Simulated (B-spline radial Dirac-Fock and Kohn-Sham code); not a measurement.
Atomic SCF run for Db

ΔSCF core binding energies without Breit or QED terms, calculated with a radial finite-basis atomic code. Keys: rel is the Hamiltonian (dirac, or spin-free x2c and nr, where L3 and M5 stand for the whole 2p and 3d shells), method is hf or an exchange,correlation pair (spin-unpolarised, also for the hole states), nuc the nuclear model, radius_factor scales its radius, rmax is the box in bohr, h the logarithmic mesh step, order the B-spline order, points the quadrature points per cell, c_factor scales the speed of light, and damp, ndamp, maxit and tol steer the iteration. The run stops when the commutator error falls below 10·tol·max(1, Z/10), or the numerical noise floor, and the energy has settled to about 1e-8 Ha; the virial ratio is −V/T.

Input (task.json):

```json
{"items": [{"Z": 105, "q": 0, "cfg": [[1, 0, 2], [2, 0, 2], [2, 1, 6], [3, 0, 2], [3, 1, 6], [3, 2, 10], [4, 0, 2], [4, 1, 6], [4, 2, 10], [4, 3, 14], [5, 0, 2], [5, 1, 6], [5, 2, 10], [5, 3, 14], [6, 0, 2], [6, 1, 6], [6, 2, 3], [7, 0, 2]], "A": 268, "rrms": 5.9599, "do": "settings", "holes": ["K", "L3", "M5"],
  "settings": [{"rel": "dirac", "method": "hf", "nuc": "sphere", "radius_factor": 1.0, "rmax": 45.0, "h": 0.3, "order": 8, "points": 10, "c_factor": 1.0, "maxit": 60, "damp": 0.5, "ndamp": 3, "tol": 1e-08}]}]}
```

Command: `python xray2_run.py task.json out`

Ground-state iterations:

```
iter   energy (Ha)        error
   1   -39692.81128176  6.53e+00
   2   -39696.40264249  4.20e-01
   3   -39697.94301850  1.25e-01
   4   -39697.97606777  5.56e-02
   5   -39697.97878938  1.08e-02
   6   -39697.97907075  2.22e-03
   7   -39697.97910856  8.38e-04
   8   -39697.97911924  5.14e-05
   9   -39697.97911937  3.23e-05
  10   -39697.97911940  4.99e-06
  11   -39697.97911940  1.28e-06
  12   -39697.97911940  1.46e-07
```

The ground state converged in 12 iterations, with total energy -39697.97912 Ha, virial ratio 1.74839 and highest orbital energy -6.09 eV. ΔSCF binding energies: K (1s) 161914.6 eV, L3 (2p3/2) 23487.7 eV, M5 (3d5/2) 5169.0 eV.
